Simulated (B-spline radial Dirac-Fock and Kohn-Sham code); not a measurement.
## Scattering functions of Es⁸⁴⁺

System: the Es⁸⁴⁺ ion, [Ne] 3s2 3p3.

These are calculated numbers from a radial B-spline solver; the model is relativistic Hartree-Fock (Dirac-Fock) wave functions, averaged over the configuration. f₀ is the Fourier transform of the spherical electron density, S the Waller-Hartree incoherent function, and s = sin θ/λ. The electron scattering factor follows from the Mott-Bethe formula f_e = 0.023934 Å⁻¹·(Z − f₀)/s².

| s (Å⁻¹) | f₀ | S | f_e (Å) |
| --- | --- | --- | --- |
| 0 | 15.000 | 0.000 | – |
| 0.07 | 14.996 | 0.005 | 410.317 |
| 0.08 | 14.995 | 0.007 | 314.154 |
| 0.1 | 14.992 | 0.011 | 201.066 |
| 0.13 | 14.986 | 0.018 | 118.982 |
| 0.16 | 14.979 | 0.027 | 78.553 |
| 0.21 | 14.963 | 0.047 | 45.609 |
| 0.26 | 14.944 | 0.071 | 29.760 |
| 0.32 | 14.915 | 0.108 | 19.653 |
| 0.41 | 14.860 | 0.176 | 11.980 |
| 0.51 | 14.785 | 0.270 | 7.749 |
| 0.64 | 14.664 | 0.420 | 4.928 |
| 0.8 | 14.481 | 0.643 | 3.161 |
| 1 | 14.204 | 0.976 | 2.030 |
| 1.26 | 13.773 | 1.480 | 1.285 |
| 1.58 | 13.154 | 2.172 | 0.823 |
| 1.98 | 12.289 | 3.082 | 0.529 |
| 2.49 | 11.131 | 4.209 | 0.339 |
| 3.12 | 9.759 | 5.434 | 0.219 |
| 3.91 | 8.297 | 6.667 | 0.142 |
| 4.91 | 6.933 | 7.865 | 0.091 |
| 6.16 | 5.772 | 9.048 | 0.059 |
| 7.73 | 4.683 | 10.265 | 0.038 |

f₀ starts at the number of electrons, 15, and has fallen to half at s ≈ 4.49 Å⁻¹. The sum of ⟨r²⟩ over the electrons is 0.1136 bohr². For an ion f_e diverges as s goes to zero, because of the net charge.
